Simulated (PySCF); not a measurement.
**input.py for Rn**

The script input.py:

```python
from pyscf import gto, scf

mol = gto.M(
    atom='Rn 0 0 0',
    basis='def2-tzvp',
    ecp={'Rn': 'def2-tzvp'},
    charge=0,
    spin=0,
    verbose=4,
)
mf = scf.RHF(mol)
mf.kernel()
mf.dip_moment()
print('orbital energies (hartree):', mf.mo_energy[..., max(0, mol.nelec[1]-3):mol.nelec[0]+3].round(4))
```

```bash
$ python input.py
```

It prints (some set-up lines and the per-cycle HOMO/LUMO lines with their warnings removed):

```
PySCF version 2.14.0

[INPUT] Symbol           X                Y                Z      unit          X                Y                Z       unit  Magmom
[INPUT]  1 Rn     0.000000000000   0.000000000000   0.000000000000 AA    0.000000000000   0.000000000000   0.000000000000 Bohr   0.0

nuclear repulsion = 0
number of shells = 16
number of NR pGTOs = 95
number of NR cGTOs = 50
basis = def2-tzvp
ecp = {'Rn': 'def2-tzvp'}

******** <class 'pyscf.scf.hf.RHF'> ********
method = RHF
initial guess = minao
damping factor = 0
level_shift factor = 0
DIIS = <class 'pyscf.scf.diis.CDIIS'>
SCF conv_tol = 1e-09
SCF max_cycles = 50
Initial guess from minao.
init E= -246.494880807486
cycle= 1 E= -286.734841944821  delta_E= -40.2  |g|= 2.53  |ddm|=   14
cycle= 2 E= -287.407340312182  delta_E= -0.672  |g|=  1.1  |ddm|= 5.49
cycle= 3 E= -287.542526395116  delta_E= -0.135  |g|= 0.0522  |ddm|= 1.32
cycle= 4 E= -287.542972877944  delta_E= -0.000446  |g|= 0.00483  |ddm|= 0.121
cycle= 5 E= -287.542979064687  delta_E= -6.19e-06  |g|= 0.00026  |ddm|= 0.0177
cycle= 6 E= -287.542979083598  delta_E= -1.89e-08  |g|= 2.67e-05  |ddm|= 0.00117
cycle= 7 E= -287.542979083883  delta_E= -2.85e-10  |g|= 9.61e-07  |ddm|= 0.000142
Extra cycle  E= -287.542979083883  delta_E= 1.71e-13  |g|= 2.04e-07  |ddm|= 2.75e-06
converged SCF energy = -287.542979083883
Dipole moment(X, Y, Z, Debye): -0.00000, -0.00000,  0.00000
orbital energies (hartree): [-0.4273 -0.4273 -0.4273  0.2809  0.2809  0.2809]
```

In short: E(SCF) = -287.542979 Eh, 7 cycles.

Wall time 1.2 s on one thread of a shared host.
